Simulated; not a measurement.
Born–Oppenheimer molecular dynamics of CH₉FOSi₃ (15 atoms, charge 0, multiplicity 1). It starts from a relaxed structure.

All numbers below come from an electronic-structure code, RKS PBE-D4/STO-3G.

- ensemble: NVT, Nosé–Hoover chain
- time step: 0.5 fs
- steps asked: 553
- set temperature: 50 K
- thermostat: time constant 50 fs, chain length 5
- temperature schedule: 138 steps to 50 K, then 414 steps to 100 K
- seed: 676566

Frames 10 fs apart, positions in Å, forces in eV/Å.

Velocities at 155.0 fs (Å/ps):

```
C 1.70 1.87 0.67
Si 0.27 -1.11 0.75
Si 0.12 -0.06 0.60
Si -0.34 0.89 -0.64
O 0.58 0.30 0.83
F -1.42 -1.12 -1.03
H -6.65 16.48 16.66
H 2.30 8.73 -19.81
H 0.03 -5.83 -4.36
H 6.73 -0.08 -1.14
H -0.02 -4.95 -6.97
H 8.83 -3.18 -2.28
H -13.15 -1.89 -2.30
H 3.07 -1.22 -1.08
H -5.01 -6.41 -0.13
```

```xyz
15
Properties=species:S:1:pos:R:3:forces:R:3 time_fs=155.0 energy_less_start_eV=0.078 T=58
C -0.952 -1.625 0.700 0.17 -0.24 0.17
Si 0.885 -1.617 0.256 -0.15 0.13 -0.58
Si 1.389 0.554 -0.141 -0.33 0.28 0.35
Si -0.508 1.616 -0.921 0.37 0.48 0.22
O -0.915 3.170 -0.224 0.21 -0.62 -0.10
F -1.809 0.622 -0.626 -0.51 -0.24 0.06
H -1.454 -0.767 0.187 0.08 0.42 0.30
H -1.090 -1.603 1.802 -0.08 0.24 -0.43
H -1.460 -2.512 0.323 -0.07 -0.64 -0.02
H 1.156 -2.382 -0.974 -0.18 0.16 0.31
H 1.685 -2.220 1.297 0.20 -0.08 0.27
H 1.823 1.263 1.073 -0.07 -0.19 -0.23
H 2.451 0.710 -1.106 0.26 0.05 -0.22
H -0.531 1.888 -2.354 0.13 0.04 -0.20
H -0.859 2.947 0.787 -0.03 0.20 0.08
15
Properties=species:S:1:pos:R:3:forces:R:3 time_fs=165.0 energy_less_start_eV=0.075 T=64
C -0.943 -1.613 0.692 0.36 -0.07 1.08
Si 0.889 -1.623 0.260 0.20 0.25 -0.09
Si 1.385 0.555 -0.135 0.17 0.12 -0.35
Si -0.506 1.629 -0.925 -0.02 -0.50 0.50
O -0.905 3.157 -0.218 -0.02 0.04 -0.17
F -1.831 0.610 -0.636 0.24 0.40 -0.10
H -1.412 -0.692 0.279 -0.28 0.00 -0.61
H -1.078 -1.559 1.791 0.09 -0.13 -0.19
H -1.445 -2.520 0.349 -0.32 -0.16 -0.21
H 1.141 -2.377 -0.962 -0.10 -0.03 -0.01
H 1.710 -2.249 1.298 -0.10 0.14 -0.04
H 1.911 1.227 1.055 -0.12 -0.02 -0.12
H 2.409 0.704 -1.181 -0.15 -0.05 0.29
H -0.458 1.890 -2.366 -0.02 0.08 0.03
H -0.918 2.967 0.798 0.05 -0.06 0.00
15
Properties=species:S:1:pos:R:3:forces:R:3 time_fs=175.0 energy_less_start_eV=0.084 T=63
C -0.935 -1.615 0.708 0.12 -0.43 0.06
Si 0.895 -1.620 0.258 -0.07 0.25 0.61
Si 1.378 0.557 -0.138 0.32 -0.18 -0.81
Si -0.504 1.628 -0.914 -0.11 -0.66 0.05
O -0.894 3.144 -0.218 -0.12 0.40 0.09
F -1.847 0.615 -0.652 0.46 0.40 -0.23
H -1.408 -0.765 0.169 -0.22 0.58 0.18
H -1.075 -1.542 1.800 -0.15 0.19 -0.18
H -1.473 -2.503 0.356 0.13 -0.41 0.10
H 1.057 -2.391 -0.949 0.21 -0.24 -0.32
H 1.721 -2.205 1.332 -0.19 0.11 -0.36
H 1.930 1.216 1.026 -0.01 0.16 0.25
H 2.406 0.689 -1.192 -0.29 -0.03 0.36
H -0.402 1.948 -2.350 -0.12 -0.09 0.19
H -0.943 2.964 0.798 0.04 -0.05 0.00
15
Properties=species:S:1:pos:R:3:forces:R:3 time_fs=185.0 energy_less_start_eV=0.044 T=92
C -0.938 -1.627 0.716 0.16 -0.21 0.32
Si 0.896 -1.610 0.256 -0.12 0.16 0.38
Si 1.374 0.556 -0.150 0.03 -0.20 -0.22
Si -0.503 1.608 -0.896 0.07 0.43 -0.41
O -0.889 3.149 -0.213 0.01 -0.15 0.24
F -1.844 0.637 -0.677 -0.15 -0.25 0.11
H -1.444 -0.788 0.189 -0.22 0.04 -0.50
H -1.131 -1.447 1.785 0.28 -0.14 0.15
H -1.389 -2.599 0.462 -0.19 0.13 -0.09
H 1.089 -2.421 -0.932 0.03 -0.02 -0.15
H 1.746 -2.179 1.300 -0.09 0.02 -0.03
H 1.857 1.238 1.032 0.08 0.09 0.25
H 2.414 0.690 -1.156 0.09 0.07 -0.07
H -0.433 1.956 -2.319 0.03 -0.14 -0.01
H -0.937 2.934 0.799 0.00 0.17 0.03
15
Properties=species:S:1:pos:R:3:forces:R:3 time_fs=195.0 energy_less_start_eV=0.081 T=76
C -0.943 -1.642 0.728 0.37 -0.79 -0.20
Si 0.891 -1.597 0.260 -0.17 -0.27 -0.70
Si 1.377 0.553 -0.165 -0.25 0.19 0.79
Si -0.500 1.598 -0.887 -0.05 0.60 -0.08
O -0.884 3.149 -0.198 0.04 -0.06 -0.19
F -1.848 0.649 -0.699 -0.37 -0.53 0.25
H -1.493 -0.907 0.104 -0.11 0.52 0.11
H -1.041 -1.411 1.798 -0.26 0.19 0.06
H -1.392 -2.639 0.555 0.14 0.13 0.09
H 1.143 -2.405 -0.946 -0.16 0.20 0.27
H 1.732 -2.158 1.289 0.15 -0.13 0.36
H 1.776 1.236 1.069 0.06 -0.13 -0.17
H 2.437 0.739 -1.115 0.40 0.05 -0.35
H -0.445 1.874 -2.318 0.10 0.20 -0.18
H -0.919 3.002 0.826 0.10 -0.19 -0.06
15
Properties=species:S:1:pos:R:3:forces:R:3 time_fs=205.0 energy_less_start_eV=0.081 T=80
C -0.934 -1.667 0.734 -0.23 0.01 0.12
Si 0.886 -1.591 0.260 -0.06 -0.38 -0.53
Si 1.383 0.555 -0.171 0.04 0.39 0.84
Si -0.498 1.609 -0.889 -0.36 -0.11 -0.41
O -0.877 3.144 -0.189 0.04 -0.06 0.17
F -1.867 0.637 -0.710 0.37 -0.01 0.13
H -1.497 -0.910 0.137 -0.13 -0.09 -0.37
H -1.061 -1.328 1.770 0.10 -0.09 0.39
H -1.390 -2.680 0.668 0.19 0.47 -0.21
H 1.124 -2.379 -0.960 -0.04 0.06 0.36
H 1.682 -2.130 1.344 0.23 -0.14 0.07
H 1.781 1.198 1.096 -0.06 -0.13 -0.35
H 2.485 0.779 -1.092 0.01 -0.09 -0.11
H -0.395 1.909 -2.318 -0.06 0.08 -0.06
H -0.825 2.952 0.828 -0.02 0.10 -0.04
15
Properties=species:S:1:pos:R:3:forces:R:3 time_fs=215.0 energy_less_start_eV=0.079 T=87
C -0.935 -1.659 0.752 -0.14 -0.93 -0.75
Si 0.881 -1.594 0.256 0.31 -0.14 0.46
Si 1.388 0.564 -0.161 0.17 -0.03 -0.26
Si -0.507 1.618 -0.905 -0.22 -0.27 -0.32
O -0.868 3.136 -0.175 -0.01 0.08 0.27
F -1.871 0.623 -0.716 0.62 0.27 -0.10
H -1.509 -0.983 0.074 -0.04 0.34 0.25
H -1.056 -1.341 1.791 -0.21 0.15 0.30
H -1.353 -2.692 0.643 0.26 0.59 0.19
H 1.101 -2.434 -0.904 0.01 -0.07 -0.21
H 1.709 -2.142 1.341 -0.14 0.11 -0.24
H 1.824 1.181 1.085 -0.01 0.10 0.01
H 2.498 0.739 -1.121 -0.40 -0.07 0.28
H -0.397 2.005 -2.325 -0.13 -0.20 0.14
H -0.738 2.955 0.836 -0.07 0.07 -0.02
15
Properties=species:S:1:pos:R:3:forces:R:3 time_fs=225.0 energy_less_start_eV=0.088 T=88
C -0.938 -1.651 0.756 -0.34 -0.83 -0.28
Si 0.881 -1.602 0.256 0.25 0.29 0.86
Si 1.388 0.572 -0.148 -0.32 -0.43 -0.99
Si -0.523 1.619 -0.927 0.41 0.18 0.34
O -0.859 3.132 -0.150 -0.11 0.10 -0.19
F -1.847 0.618 -0.724 -0.04 -0.15 0.09
H -1.512 -0.908 0.141 0.06 -0.17 -0.17
H -1.104 -1.356 1.795 0.17 0.07 0.48
H -1.348 -2.695 0.650 0.13 0.94 -0.10
H 1.067 -2.454 -0.888 0.06 -0.12 -0.48
H 1.757 -2.156 1.305 -0.30 0.13 -0.20
H 1.853 1.228 1.045 0.13 0.23 0.38
H 2.454 0.679 -1.154 -0.18 0.07 0.24
H -0.499 1.988 -2.351 0.04 -0.04 0.11
H -0.696 2.989 0.860 0.03 -0.24 -0.09
15
Properties=species:S:1:pos:R:3:forces:R:3 time_fs=235.0 energy_less_start_eV=0.088 T=95
C -0.943 -1.641 0.766 -0.35 -0.64 -1.18
Si 0.883 -1.605 0.264 -0.33 0.22 -0.15
Si 1.376 0.572 -0.149 -0.50 -0.12 -0.21
Si -0.527 1.624 -0.938 0.56 0.12 0.21
O -0.856 3.131 -0.134 0.03 -0.37 -0.03
F -1.823 0.607 -0.729 -0.43 -0.37 0.23
H -1.470 -0.852 0.152 0.13 -0.04 0.36
H -1.028 -1.399 1.824 -0.29 0.11 0.54
H -1.463 -2.624 0.566 0.65 0.80 0.31
H 1.046 -2.364 -0.973 0.10 -0.01 0.10
H 1.731 -2.179 1.296 0.09 -0.12 0.03
H 1.864 1.295 1.014 -0.03 -0.01 0.15
H 2.415 0.687 -1.144 0.27 0.04 -0.24
H -0.560 1.944 -2.360 0.18 0.14 -0.18
H -0.643 2.866 0.846 -0.08 0.25 0.06
15
Properties=species:S:1:pos:R:3:forces:R:3 time_fs=245.0 energy_less_start_eV=0.092 T=99
C -0.937 -1.617 0.768 -0.71 -0.85 -0.62
Si 0.879 -1.602 0.272 -0.14 0.23 -0.93
Si 1.356 0.571 -0.162 0.01 0.19 0.65
Si -0.514 1.633 -0.946 0.07 -0.41 0.42
O -0.853 3.114 -0.120 -0.11 0.06 -0.13
F -1.815 0.581 -0.724 0.05 0.24 -0.01
H -1.442 -0.752 0.244 0.00 -0.31 -0.12
H -1.064 -1.465 1.840 0.07 0.08 0.53
H -1.466 -2.588 0.519 0.56 1.03 0.10
H 1.094 -2.293 -1.018 -0.19 0.06 0.50
H 1.714 -2.249 1.251 0.31 -0.11 0.32
H 1.820 1.315 1.030 -0.18 -0.27 -0.34
H 2.408 0.708 -1.136 0.34 0.01 -0.28
H -0.483 1.986 -2.364 -0.05 0.08 -0.06
H -0.650 2.893 0.869 -0.03 -0.03 -0.03
15
Properties=species:S:1:pos:R:3:forces:R:3 time_fs=255.0 energy_less_start_eV=0.116 T=91
C -0.939 -1.588 0.777 -0.49 -1.33 -1.45
Si 0.874 -1.590 0.271 0.05 -0.07 -0.51
Si 1.341 0.570 -0.174 0.81 0.04 0.29
Si -0.498 1.630 -0.944 -0.42 -0.20 0.15
O -0.855 3.098 -0.114 -0.15 0.24 -0.12
F -1.805 0.564 -0.719 0.23 0.53 -0.24
H -1.455 -0.730 0.251 0.17 -0.10 0.21
H -1.052 -1.527 1.853 -0.24 0.12 0.69
H -1.426 -2.547 0.408 0.41 1.00 0.63
H 1.044 -2.349 -0.974 -0.11 0.12 0.18
H 1.742 -2.253 1.235 0.02 0.15 0.15
H 1.741 1.282 1.052 -0.02 -0.15 -0.29
H 2.442 0.714 -1.131 -0.11 0.03 0.16
H -0.439 2.072 -2.349 -0.15 -0.19 0.16
H -0.687 2.907 0.886 0.00 -0.18 -0.02
15
Properties=species:S:1:pos:R:3:forces:R:3 time_fs=265.0 energy_less_start_eV=0.125 T=92
C -0.942 -1.585 0.778 -0.75 -1.03 -1.01
Si 0.870 -1.578 0.262 -0.06 -0.22 0.73
Si 1.346 0.565 -0.182 0.92 -0.03 -0.52
Si -0.495 1.619 -0.933 -0.27 0.36 -0.53
O -0.866 3.093 -0.111 0.00 -0.16 0.14
F -1.785 0.572 -0.724 -0.27 0.05 0.01
H -1.430 -0.700 0.284 -0.05 -0.20 -0.10
H -1.103 -1.515 1.846 0.03 0.10 0.84
H -1.477 -2.527 0.429 0.67 1.08 0.36
H 0.939 -2.407 -0.913 0.30 -0.21 -0.38
H 1.765 -2.121 1.304 -0.26 0.07 -0.36
H 1.707 1.232 1.045 0.14 0.17 0.35
H 2.494 0.751 -1.092 -0.39 -0.06 0.25
H -0.507 2.044 -2.342 0.07 -0.15 0.09
H -0.738 2.806 0.875 -0.06 0.23 0.12
```

Of the whole run (276 fs, mean temperature of the second half 66 K): The conserved energy stayed within 0.13 meV per atom of its start (net change 0.063 meV per atom), so the integration is sound. The schedule's set-point averaged 83 K over the second half and the system 66 K, so it lags behind the ramp. A run of 0.28 ps of so small a system gives no equilibrium averages. Limits of this set-up: minimal basis.

Time of the run: 19 min on 1 thread of Intel(R) Xeon(R) Platinum 8488C (Sapphire Rapids), on a shared host, peak memory 0.11 GiB.
